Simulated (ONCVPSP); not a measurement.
einsteinium, ONCV: configuration errors across variants

ONCVPSP 4.0.1 input, shortened (lines: element, Z, core and valence counts, functional; n l f; lmax; l rc ep ncon nbas qcut; lloc lpopt rc5 dvloc0; l nproj debl; icmod fcfact rcfact), LDA (Perdew-Wang 92), fully relativistic:

```
  Es 99.00   13    5  -001012      upf
    1    0    2.00
    2    0    2.00
    2    1    6.00
    3    0    2.00
    3    1    6.00
    3    2   10.00
    4    0    2.00
    4    1    6.00
    4    2   10.00
    4    3   14.00
    5    0    2.00
    5    1    6.00
    5    2   10.00
    5    3   11.00
    6    0    2.00
    6    1    6.00
    7    0    1.00
    7    1    1.00
    3
    0    1.70    0.00    4    8    6.20
    1    2.20    0.00    4    8    5.80
    2    1.95    0.18    4    8    5.10
    3    1.50    0.00    3    7   13.40
    4    3    0.95    6.00
    0    3    2.70
    1    2    1.10
    2    2    0.70
    3    1    3.10
    1    0.75    0.00
```

Open shells are filled in proportion to 2j + 1.

In the d channel the program set the typed energies aside and used 0.050, 0.750 Ha (j = l + 1/2; the other j can differ).

All-electron excitation energies from the reference (eV): (1) 5f11 6s2 6p6 7s2 7p0 -3.388; (2) 5f11 6s2 6p6 7s1 7p0 3.563; (3) 5f11 6s2 6p6 7s0 7p0 16.323; (4) 5f10 6s2 6p6 6d1 7s2 7p0 1.953.

3 further variants failed, have other tests or too few solved ones, and are left out.

A true bound ghost makes a file unfit for plane-wave use even where its test errors are small: the radial tests pick states by their node count and pass the ghost by.

Errors AE − PS in meV (a dash: test not solved or not reliable):

| change | (1) | (2) | (3) | (4) | bound ghosts | GHOST(+) flags above zero |
| --- | --- | --- | --- | --- | --- | --- |
| base | -0.5 | +0.2 | +0.6 | -20 | s | p3/2, d5/2, d3/2 |
| local potential polynomial inside 0.95 bohr (lpopt 3, dvloc0 -2 Ha) | -0.5 | +0.2 | +0.6 | -20 | s, p3/2, p1/2 | d5/2, d3/2 |
| d: ncon 5, nbas 9 | -0.5 | +0.2 | +0.6 | -20 | s | p3/2, d5/2, d3/2 |
| p: rc 1.98 | -0.4 | +0.2 | +0.6 | -29 | s | p3/2, d5/2, p1/2, d3/2 |
| s: debl 1.55 | -0.5 | +0.2 | +0.6 | -20 | s | p3/2, d5/2, d3/2 |

Q: Give the same row for: core correction polynomial model core, fcfact 0.35.

A: -0.5, +0.2, +0.6, -19; bound ghosts: s; GHOST(+) flags above zero: p3/2, d5/2, d3/2.

Timing: 6 timed runs behind this took 14 s of wall time each, on one thread (processor not recorded).
